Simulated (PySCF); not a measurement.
All values below come from M06-2X/def2-TZVP // B3LYP-D3(BJ)/def2-SVP (PySCF 2.14.0). Gas-phase values, no solvent. Excitations are Tamm–Dancoff values on a coarser integration grid. The basis has no diffuse functions, so Rydberg states are missing or too high.

Reference species (SMILES): `c1sc2c(c1)ccc(c2C)[SiH3]` (neutral, multiplicity 1).

S1 excitation (TDA): 4.72 eV
HOMO–LUMO gap: 6.89 eV

Changed species: `[SiH3]c1ccc(C)c2c1ccs2`.

What does the change do to the S1 excitation (TDA) and HOMO–LUMO gap?

the S1 excitation (TDA) rises by 0.09 eV, to 4.81 eV; the HOMO–LUMO gap increases by 0.10 eV, to 6.99 eV.
